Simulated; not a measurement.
Results of a calculation; reference values are marked as such.
Species: Cl IV. Configuration: [Ne] 3s2 3p2.

Code: a radial shooting solver on a logarithmic mesh with Libxc functionals. Model: scalar-relativistic Kohn-Sham, SCAN, spin-unpolarised, spherical densities, finite nucleus; meta-GGA in the generalised Kohn-Sham scheme; Fermi nuclear charge, rms radius 3.3654 fm.

Energy parts (hartree):
part                       energy
total                  -458.77372
kinetic                 460.94373
electron-nucleus      -1071.80181
Hartree                 179.10004
exchange-correlation    -27.01569

Orbitals (lengths in bohr, moments of r in powers of bohr; r(max) is where P^2 peaks; r(90%) holds 90 % of the orbital's charge):
1s: occ. 2; eigenvalue (hartree) -103.3592; r(max) 0.05948; <r^2> 0.01114; r(90%) 0.163
2s: occ. 2; eigenvalue (hartree) -11.13950; r(max) 0.3607; <r^2> 0.2314; r(90%) 0.689
2p: occ. 6; eigenvalue (hartree) -8.82182; r(max) 0.3015; <r^2> 0.2039; r(90%) 0.671
3s: occ. 2; eigenvalue (hartree) -2.19281; r(max) 1.230; <r^2> 2.248; r(90%) 2.08
3p: occ. 2; eigenvalue (hartree) -1.66007; r(max) 1.310; <r^2> 2.666; r(90%) 2.29

The highest occupied level is 3p at -45.173 eV. Summed over all electrons, <r^2> = 11.53 bohr^2, which gives a Langevin (diamagnetic) susceptibility term of -9.14 x 10^-6 cm^3/mol. For comparison, the ionisation energy in NIST's Atomic Spectra Database is 53.2 eV (semi-empirical). In exact Kohn-Sham theory the highest level is minus the ionisation energy, but local and semilocal functionals leave it too shallow, through self-interaction and a potential that decays too fast; potentials with the right tail come closer.

Beside tabulated values, note that spin-unpolarised runs miss the spin-polarisation part of the exchange energy of open shells.

Empty levels of this run are not shown, since the potential may be unsettled where no density lies.

Timing: the run behind this took 0.11 s on one thread (processor not recorded).
